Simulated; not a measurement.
A set of 12 reactions (hydrogenolysis), with CCSD(T)/CBS values in kJ/mol:

```
                                                      reaction     ΔE
          `[NH2][Al]([NH2])[F]` + H₂ → `[NH2][AlH][NH2]` + H–F  167.8
          `B[O][Al]([OH])[F]` + H₂ → BH₃ + `[OH][Al]([OH])[F]`  124.5
      `C[N]1[AlH][CH]1[SiH3]` + H₂ → `C[N]1[CH2][AlH]1` + SiH₄  -14.0
`[SiH3]O[SiH](Br)O[SiH3]` + H₂ → `[SiH3]O[SiH2]Br` + `O[SiH3]`  118.9
                             `C=C(Br)BC` + H₂ → `C=CBr` + `BC`   21.1
  `[OH][Sn]([OH])([F])[Cl]` + H₂ → `[OH][SnH]([OH])[Cl]` + H–F   25.3
                     `CB(N)[SiH2]Cl` + H₂ → `NB[SiH2]Cl` + CH₄  -22.0
        `[NH2][SnH]1[CH2][S]1` + H₂ → `[CH2]1[S][SnH2]1` + NH₃  -24.1
                          `B[SiH](C)S` + H₂ → `B[SiH2]C` + H₂S   43.3
                                 `COB(C)O` + H₂ → `CBOC` + H₂O  106.5
              `CO[SiH](N)[SiH3]` + H₂ → `CO[SiH2][SiH3]` + NH₃   43.8
                `ClC1(Cl)O[SiH2]1` + H₂ → `ClC1O[SiH2]1` + HCl  -83.9
```

Calculated with an electronic-structure code (gas phase, PBE0-D4/def2-TZVP geometries, no zero-point term in ΔE). CCSD(T)/CBS is the MP2 limit (def2-TZVPP, def2-QZVPP) plus CCSD(T) − MP2 in def2-TZVPP, frozen cores. Small cases extrapolate CCSD(T) itself. DFT in def2-TZVPP. B3LYP here is the variant with VWN-RPA as its local correlation; programs differ in this. def2 core potentials past Kr. For Br, Sn outer-core shells are correlated without core-valence functions, which leaves a few kJ/mol of doubt a bond. Scalar relativity is left out up to krypton. Each species was taken in one conformer, which may not be the lowest.

(1) Give the mean, mean absolute and largest difference (level minus CCSD(T)/CBS, kJ/mol) for: PBE-D4, r2SCAN-D4, B3LYP-D4, B2PLYP, PBE, r2SCAN, PBE0, B3LYP, SCS-MP2/def2-TZVPP, HF/def2-QZVPP, MP2/def2-QZVPP, SCS-MP2/def2-QZVPP, HF/CBS(def2), CCSD/CBS(def2). (Best estimate.)

The largest T1 diagnostic in the set is 0.015, for `C[N]1[CH2][AlH]1` (customary mark 0.02).

CCSD(T)/CBS is a level of theory with its own doubt, and the functionals carry their triple-zeta basis error, so these figures describe this set and don't rank the functionals.

Answers

(1) The calculation gave: 
```json
{"level": "PBE-D4", "mean": "1.0", "mean absolute": "4.7", "largest": "11.0"}
{"level": "r2SCAN-D4", "mean": "4.0", "mean absolute": "4.4", "largest": "10.4"}
{"level": "B3LYP-D4", "mean": "0.5", "mean absolute": "2.6", "largest": "6.1"}
{"level": "B2PLYP", "mean": "-3.9", "mean absolute": "5.0", "largest": "-10.2"}
{"level": "PBE", "mean": "-4.8", "mean absolute": "5.9", "largest": "-21.2"}
{"level": "r2SCAN", "mean": "2.4", "mean absolute": "3.8", "largest": "9.3"}
{"level": "PBE0", "mean": "-7.8", "mean absolute": "7.8", "largest": "-18.3"}
{"level": "B3LYP", "mean": "-8.8", "mean absolute": "9.1", "largest": "-17.5"}
{"level": "SCS-MP2/def2-TZVPP", "mean": "-1.6", "mean absolute": "2.1", "largest": "-4.8"}
{"level": "HF/def2-QZVPP", "mean": "-17.6", "mean absolute": "17.6", "largest": "-32.1"}
{"level": "MP2/def2-QZVPP", "mean": "4.9", "mean absolute": "4.9", "largest": "8.2"}
{"level": "SCS-MP2/def2-QZVPP", "mean": "0.1", "mean absolute": "1.6", "largest": "3.4"}
{"level": "HF/CBS(def2)", "mean": "-17.5", "mean absolute": "17.5", "largest": "-32.2"}
{"level": "CCSD/CBS(def2)", "mean": "-4.3", "mean absolute": "4.3", "largest": "-7.5"}
```

Wall times of runs on species here (2 to 14 atoms): PBE-D4/def2-TZVPP single point (35 runs), 0.1 to 7 s each on 2 to 4 threads, plus one NVIDIA H100 GPU for 2 of the runs; r2SCAN-D4/def2-TZVPP single point (35 runs), 0.2 to 13 s each on 2 to 4 threads, plus one NVIDIA H100 GPU for 2 of the runs; B3LYP-D4/def2-TZVPP single point (35 runs), 0.1 to 13 s each on 2 to 4 threads, plus one NVIDIA H100 GPU for 2 of the runs; MP2/def2-QZVPP single point (23 runs), 2.6 to 56 s each on 2 to 4 threads, plus one NVIDIA H100 GPU for 3 of the runs; PBE0-D4/def2-TZVP relaxation (35 runs), 0.15 s to 1.9 min each on 2 to 4 threads, plus one NVIDIA H100 GPU for 3 of the runs; PBE0-D4/def2-TZVP vibrational analysis (31 runs), 0.15 s to 5.8 min each on 2 to 4 threads, plus one NVIDIA H100 GPU for one of the runs. They ran on various AMD EPYC, Arm Neoverse and Intel Xeon processors (where recorded). Some hosts and some GPUs were shared with other jobs. The program was a development build.
